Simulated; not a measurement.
# Energy profile

The step: CH₇AlN₂ ([CH3][Al]([NH2])[NH2]) → CH₄AlN ([CH3][Al][NH]) + NH₃ (still joined by a long Al–N bond); bonds formed: N2–H4; bonds broken: N3–H4; bonds weakened to dative contacts: Al1–N2 (atoms numbered as in the saddle structure below).

```
11
angstrom
Al -0.2402 -0.3212 0.1000
N 1.3087 0.1876 -0.9872
N 0.0363 -1.8638 -0.5712
H 1.0865 -0.9652 -1.1461
C -1.1803 0.9619 1.2209
H 1.2137 0.7440 -1.8266
H 2.2122 0.3784 -0.5739
H -0.3255 -2.8011 -0.5563
H -1.6503 1.7433 0.6162
H -0.4970 1.4585 1.9162
H -1.9643 0.4777 1.8080
```

Electronic energies by CCSD(T) at an estimated basis limit (MP2 extrapolated from triple and quadruple zeta, plus CCSD(T) − MP2 in triple zeta), on PBE0-D4/def2-TZVP structures; CH₇AlN₂, singlet; no counterpoise correction. Computed with an electronic-structure code (basis: def2-TZVPP and def2-QZVPP); correlated methods freeze the cores. Extrapolation: Hartree–Fock as exp(−7.88 √X), correlation as X^−2.97.

(1) Give the profile in kcal/mol, counted from the start structure. (Judge from chemistry; the value comes from the calculation.)

T1 diagnostic: at most 0.018.

Answers

(1) By the calculation:
| point | kcal/mol |
| --- | --- |
| start structure | 0.00 |
| saddle | 57.88 |
| end structure | 53.19 |
| separated: CH₄AlN (linked as [CH3][Al][NH]; Al1, N3, C5, H8, H9, H10, H11; singlet) + NH₃ (N2, H4, H6, H7; singlet) | 82.45 |

For scale, one of the runs: CCSD(T)/def2-TZVPP, 233 basis functions, launched by `dft run in.yaml --threads 4 --pin off --events-out ev --progress --plain --max-ram 9574MiB`. Time: 88 s of wall clock on 4 CPU threads of an Intel Xeon; the host was shared. Peak host memory: 4.1 GiB.
